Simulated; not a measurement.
Problem. Es XXXVIII, 62 electrons, occupied as [Kr] 4d10 4f14 5s2 (the NIST ground configuration). Method: scalar-relativistic Kohn-Sham, LDA (Slater exchange, VWN5 correlation), spin-polarised, spherical densities, finite nucleus; Fermi nuclear charge, rms radius 5.85 fm (estimated from 0.836 A^(1/3) + 0.57 fm); computed with a radial shooting solver on a logarithmic mesh with Libxc functionals. Some entries of the table are withheld. Estimate them.

orbital,occ.,eigenvalue (eV),<1/r> (bohr^-1),<r> (bohr)
1s,2,-140141.5,140.7,0.01221
2s,2,-27968.00,(1),0.05116
2p,6,-22837.46,26.56,0.04871
3s,2,-8110.486,12.18,0.1321
3p,6,-6707.932,10.33,0.1379
3d,10,(2),9.499,(3)
4s,2,-2992.349,5.396,0.2815
4p,6,-2528.633,4.668,0.3049
4d,10,-2113.098,4.239,0.3124
4f,14,-1695.629,3.929,0.2977
5s,2,-1477.285,2.738,0.5306
5p,0,-1301.282,2.440,(4)
6s,0,-889.1996,1.675,(5)

Solution. 
(1) 2s <1/r> (bohr^-1): 33.24
(2) 3d eigenvalue (eV): -5627.893
(3) 3d <r> (bohr): 0.1258
(4) 5p <r> (bohr): 0.5760
(5) 6s <r> (bohr): 0.8623

Cost: the calculation behind this took 0.25 s of wall time on one thread (processor not recorded).
